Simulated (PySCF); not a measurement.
## Relaxation of singlet POI₃

Method: PBE0/[P def2-SVP, O def2-SVP, I def2-SVP with ECP28], scalar-relativistic core potentials, density fitting, no spin–orbit coupling, PySCF. A (50,194) grid was used.

A start displaced from a saddle point along its imaginary mode, of Cs symmetry, held to at least that symmetry:

```xyz
5
charge 0 multiplicity 1, angstrom
P     0.0000   -0.7755    0.0424
O     0.0000   -2.2675    0.2500
I     2.5542   -0.6739   -0.0312
I     0.0000    1.8228    0.0205
I    -2.5542   -0.6739   -0.0312
```

Optimiser trace:
| step | E − E(last) (kJ/mol) | largest gradient (Eh/bohr) |
| --- | --- | --- |
| 0 | 242.87 | 0.01643 |
| 1 | 233.91 | 0.01003 |
| 2 | 214.16 | 0.02116 |
| 3 | 183.11 | 0.02872 |
| 4 | 150.00 | 0.03801 |
| 5 | 93.68 | 0.03218 |
| 6 | 51.53 | 0.04795 |
| 7 | 43.43 | 0.08820 |
| 8 | 18.22 | 0.01908 |
| 9 | 9.13 | 0.02384 |
| 10 | 2.47 | 0.01082 |
| 11 | 0.48 | 0.00359 |
| 12 | 0.01 | 0.00097 |
| 13 | 0.00 | 0.00011 |
| 14 | 0.00 | 0.00001 |

It ends at C3v with P–I 2.448 Å (×3), P–O 1.477 Å; I–P–I 104.9° (×3), I–P–O 113.7° (×3) (after a last refinement on a finer grid). The frequency run here used a shortcut that can spoil soft modes, so no verdict on minimum or saddle point is given. Other isomers or separated fragments may lie lower.

Final geometry:
```xyz
5
charge 0 multiplicity 1, angstrom
P     0.0003   -0.5275    0.6300
O     0.0008   -1.4756    1.7625
I     1.9416   -0.7544   -0.8444
I    -0.0005    1.8231    1.3145
I    -1.9412   -0.7559   -0.8438
```

Run times: of two timed runs behind this (inputs of 5 atoms), the shorter took 54 s of wall time and the longer 55 s, on 4 threads (processor not recorded).
